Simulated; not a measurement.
Removal energies from the mendelevium ion Md8+, [Hg] 5f11 6p2, by Delta-SCF beside the eigenvalue of the level emptied. Method: non-relativistic Kohn-Sham, PBE, spin-polarised, spherical densities, point nucleus; computed with a radial shooting solver on a logarithmic mesh with Libxc functionals. Open shells are filled with parallel spins first.

| removed from | final configuration | Delta-SCF (eV) | -eigenvalue (eV) |
|---|---|---|---|
| 6p | [Hg] 5f11 6p1 | 130.29 | 122.90 |
| 5f | [Hg] 5f10 6p2 | 135.70 | 125.07 |
| 6s | [Xe] 4f14 5d10 5f11 6s1 6p2 | 147.12 | 139.49 |
| 5d | [Xe] 4f14 5d9 5f11 6s2 6p2 | 271.48 | 259.40 |

Cost: 5 timed runs behind this took 0.53 to 0.55 s of wall time each (median 0.55 s), on one thread (processor not recorded).
